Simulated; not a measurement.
Program: an electronic-structure code.

Input:

```yaml
crystal:
  periodic: [false, false, false]
  atoms:
    - { symbol: C, position_ang: [-1.15596, 1.026291, 1.081586] }
    - { symbol: "N", position_ang: [0.179176, 1.314407, 0.424011] }
    - { symbol: Si, position_ang: [1.159483, -0.142731, 0.066535] }
    - { symbol: C, position_ang: [0.336072, -1.468792, -1.050636] }
    - { symbol: Cl, position_ang: [-0.265661, -0.735277, -2.65901] }
    - { symbol: H, position_ang: [-1.66189, 1.990433, 1.312884] }
    - { symbol: H, position_ang: [-0.979128, 0.494444, 2.04207] }
    - { symbol: H, position_ang: [-1.86896, 0.41157, 0.474148] }
    - { symbol: H, position_ang: [-0.050919, 1.801206, -0.494591] }
    - { symbol: H, position_ang: [2.378169, 0.301564, -0.598922] }
    - { symbol: H, position_ang: [1.455673, -0.806926, 1.332426] }
    - { symbol: H, position_ang: [-0.553923, -1.944779, -0.584845] }
    - { symbol: H, position_ang: [1.048167, -2.27611, -1.330855] }
basis:
  gaussian: { orbitals: STO-3G }
hamiltonian:
  xc: revpbe
md:
  timestep: 0.5
  n_steps: 25
  ensemble: nvt_langevin
  temperature: 300.0
  initial_velocities: maxwell_boltzmann
  seed: 968341
  friction: 0.005
  dt: 0.5
scf:
  lower_state_search: "off"
```

Command:

```bash
$ dft run input.yaml --threads 1 --pin off --max-ram 2048MiB --backend cpu --events-out ev --progress --plain --runs-dir out
```

Task: Does this input run?

Result: The input was rejected before any iteration.

```
Error: YAML parse error: error: line 29 column 3: unknown field `dt`, expected one of timestep, n_steps, ensemble, temperature, temperature_schedule, friction, pressure, stress_2d, fix_cell, beads, quantum_up_to, nose_hoover, initial_velocities, initial_site_velocities, seed, constraints, density_extrapolation, masses
  --> <input>:29:3
   |
27 |   seed: 968341
28 |   friction: 0.005
29 |   dt: 0.5
   |   ^ unknown field `dt`, expected one of timestep, n_steps, ensemble, temperature, temperature_schedule, friction, pressure, stress_2d, fix_cell, beads, quantum_up_to, nose_hoover, initial_velocities, initial_site_velocities, seed, constraints, density_extrapolation, masses
30 | scf:
31 |   lower_state_search: "off"
```

The revPBE/STO-3G dynamics run behind this (13 atoms in its input) lasted 0.03 s of wall time on one thread of Arm Neoverse V1. The host was shared with other jobs. The program was a development build.
